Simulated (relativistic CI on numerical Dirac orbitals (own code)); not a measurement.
**Inner-shell lines of Xe XLII**

Method of calculation: Dirac-Coulomb-Breit CI, KLI orbitals optimised for each configuration, model QED (radiative potential, 1s self-energy scaled to tabulated hydrogen-like ionisation energies), unscaled Slater integrals (own radial code, finite nucleus).

Configurations in the expansion (outside the closed core 1s2 2s2): 2p6.3s2.3p, 2p5.3s2.3p.3d, 2p5.3s2.3p.4s, 2p5.3s2.3p.4d, 2p5.3s.3p2.4s, 2p6.3s.3p2. Levels of other configurations are missing.

The table holds the strongest lines. The upper levels have an inner-shell vacancy. Auger decay, open to those above the ionisation limit, is not computed, and radiative decays to configurations outside the model are missing too. Absolute energies can be off by a few tenths of a per cent, so close lines can change order. LS names give the leading component, which can be well under half, for lower levels too. Brackets number the levels in order of energy.

| E (eV) | Upper | Lower | A (s⁻¹) | gA (s⁻¹) |
| --- | --- | --- | --- | --- |
| 4473.7 | 2p5.3s2.3p.3d 2D_5/2 [46] | 2p6.3s2.3p 2P°_3/2 [2] | 1.43e+14 | 8.60e+14 |
| 4480.6 | 2p5.3s2.3p.3d 2D_3/2 [24] | 2p6.3s2.3p 2P°_1/2 [1] | 5.76e+14 | 2.30e+15 |
| 4481.9 | 2p5.3s2.3p.3d 2D_3/2 [48] | 2p6.3s2.3p 2P°_3/2 [2] | 7.08e+13 | 2.83e+14 |
| 4482.8 | 2p5.3s2.3p.3d 2P_1/2 [25] | 2p6.3s2.3p 2P°_1/2 [1] | 6.43e+14 | 1.29e+15 |
| 4488.0 | 2p5.3s2.3p.3d 2D_5/2 [49] | 2p6.3s2.3p 2P°_3/2 [2] | 4.56e+14 | 2.73e+15 |
| 4488.2 | 2p5.3s2.3p.3d 2P_3/2 [50] | 2p6.3s2.3p 2P°_3/2 [2] | 5.32e+14 | 2.13e+15 |
| 4491.9 | 2p5.3s2.3p.3d 2S_1/2 [51] | 2p6.3s2.3p 2P°_3/2 [2] | 6.01e+14 | 1.20e+15 |
| 4565.2 | 2p5.3s2.3p.3d 2D_3/2 [48] | 2p6.3s2.3p 2P°_1/2 [1] | 2.78e+13 | 1.11e+14 |
| 4733.0 | 2p5.3s2.3p.3d 2D_5/2 [60] | 2p6.3s2.3p 2P°_3/2 [2] | 2.66e+13 | 1.59e+14 |
| 4767.4 | 2p5.3s2.3p.3d 4D_3/2 [62] | 2p6.3s2.3p 2P°_3/2 [2] | 2.78e+13 | 1.11e+14 |
| 4776.4 | 2p5.3s2.3p.3d 2D_3/2 [54] | 2p6.3s2.3p 2P°_1/2 [1] | 3.08e+14 | 1.23e+15 |
| 4780.5 | 2p5.3s2.3p.3d 2D_3/2 [67] | 2p6.3s2.3p 2P°_3/2 [2] | 1.72e+14 | 6.87e+14 |
| 4783.2 | 2p5.3s2.3p.3d 2D_5/2 [68] | 2p6.3s2.3p 2P°_3/2 [2] | 2.22e+14 | 1.33e+15 |
| 4786.9 | 2p5.3s2.3p.3d 2D_5/2 [69] | 2p6.3s2.3p 2P°_3/2 [2] | 3.04e+13 | 1.83e+14 |
| 4788.2 | 2p5.3s2.3p.3d 2P_3/2 [70] | 2p6.3s2.3p 2P°_3/2 [2] | 2.38e+14 | 9.50e+14 |
| 4788.3 | 2p5.3s2.3p.3d 4P_1/2 [71] | 2p6.3s2.3p 2P°_3/2 [2] | 4.19e+14 | 8.38e+14 |
| 4791.2 | 2p5.3s2.3p.3d 2P_1/2 [58] | 2p6.3s2.3p 2P°_1/2 [1] | 4.37e+14 | 8.75e+14 |
| 4798.0 | 2p5.3s2.3p.3d 2D_3/2 [59] | 2p6.3s2.3p 2P°_1/2 [1] | 1.21e+14 | 4.86e+14 |
| 4804.3 | 2p5.3s2.3p.3d 2D_5/2 [73] | 2p6.3s2.3p 2P°_3/2 [2] | 1.47e+14 | 8.83e+14 |
| 5746.4 | 2p5.3s2.3p.4d 2D_5/2 [148] | 2p6.3s2.3p 2P°_3/2 [2] | 7.19e+13 | 4.32e+14 |
| 5748.6 | 2p5.3s2.3p.4d 2P_3/2 [153] | 2p6.3s2.3p 2P°_3/2 [2] | 1.12e+14 | 4.47e+14 |
| 5749.2 | 2p5.3s2.3p.4d 2D_3/2 [105] | 2p6.3s2.3p 2P°_1/2 [1] | 2.41e+14 | 9.65e+14 |
| 5749.6 | 2p5.3s2.3p.4d 2P_1/2 [106] | 2p6.3s2.3p 2P°_1/2 [1] | 2.44e+14 | 4.88e+14 |
| 5752.6 | 2p5.3s2.3p.4d 2P_3/2 [154] | 2p6.3s2.3p 2P°_3/2 [2] | 1.24e+14 | 4.98e+14 |
| 5752.9 | 2p5.3s2.3p.4d 2S_1/2 [155] | 2p6.3s2.3p 2P°_3/2 [2] | 2.45e+14 | 4.90e+14 |
| 5753.6 | 2p5.3s2.3p.4d 2D_5/2 [156] | 2p6.3s2.3p 2P°_3/2 [2] | 1.27e+14 | 7.61e+14 |
| 5784.0 | 2p5.3s2.3p.4d 2D_5/2 [164] | 2p6.3s2.3p 2P°_3/2 [2] | 4.06e+13 | 2.43e+14 |
| 6065.2 | 2p5.3s2.3p.4d 2D_3/2 [189] | 2p6.3s2.3p 2P°_1/2 [1] | 8.12e+13 | 3.25e+14 |
| 6068.4 | 2p5.3s2.3p.4d 2P_1/2 [190] | 2p6.3s2.3p 2P°_1/2 [1] | 1.43e+14 | 2.86e+14 |
| 6070.3 | 2p5.3s2.3p.4d 4P_5/2 [213] | 2p6.3s2.3p 2P°_3/2 [2] | 7.94e+13 | 4.76e+14 |
| 6070.8 | 2p5.3s2.3p.4d 2D_3/2 [214] | 2p6.3s2.3p 2P°_3/2 [2] | 1.07e+14 | 4.27e+14 |
| 6074.0 | 2p5.3s2.3p.4d 2D_5/2 [219] | 2p6.3s2.3p 2P°_3/2 [2] | 2.10e+13 | 1.26e+14 |
| 6074.1 | 2p5.3s2.3p.4d 4P_1/2 [220] | 2p6.3s2.3p 2P°_3/2 [2] | 1.38e+14 | 2.76e+14 |
| 6074.5 | 2p5.3s2.3p.4d 2D_5/2 [221] | 2p6.3s2.3p 2P°_3/2 [2] | 4.06e+13 | 2.43e+14 |
| 6094.7 | 2p5.3s2.3p.4d 2D_3/2 [197] | 2p6.3s2.3p 2P°_1/2 [1] | 6.14e+13 | 2.46e+14 |

The calculation behind this took 0.3 s of wall time on one thread (processor not recorded).
